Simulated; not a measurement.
System: C₃H (charge +1, singlet). 
Coordinates optimised at B3LYP-D3(BJ)/def2-TZVP:
```xyz
4

H      0.0000     0.0000    -2.2223
C      0.0000     0.0000    -1.1414
C      0.0000     0.0000     0.0871
C      0.0000     0.0000     1.4247
```
Charge +1, spin multiplicity 1.

Quantity: vertical ionisation energy (to the doublet state of charge +2; each state is the SCF solution reached for its spin; the UHF <S^2> is 1.89 for the doublet (pure: 0.75); for the doublet T1 is 0.087; for the singlet the Hartree-Fock reference is unstable and T1 is 0.022), in eV. Correlated levels leave the core frozen; radicals and triplets are spin-unrestricted; no spin-orbit term is included. No relativistic terms. 

```tsv
level	program	vertical ionisation energy (eV)
PBE/def2-TZVPD	unnamed code	19.21
r2SCAN/def2-TZVPD	unnamed code	___
B3LYP/def2-TZVPD	unnamed code	19.44
PBE0/def2-TZVPD	unnamed code	19.22
BHLYP/def2-TZVPD	unnamed code	___
wB97M-V/def2-TZVPD	unnamed code	19.48
CCSD/aug-cc-pVDZ	unnamed code	19.22
CCSD(T)/aug-cc-pVDZ	unnamed code	19.40
CCSD(T)/aug-cc-pVTZ	unnamed code	___
```

Problem. Complete the blanks.

Solution. 
- r2SCAN/def2-TZVPD, vertical ionisation energy (eV): 18.99
- BHLYP/def2-TZVPD, vertical ionisation energy (eV): 19.28
- CCSD(T)/aug-cc-pVTZ, vertical ionisation energy (eV): 19.58
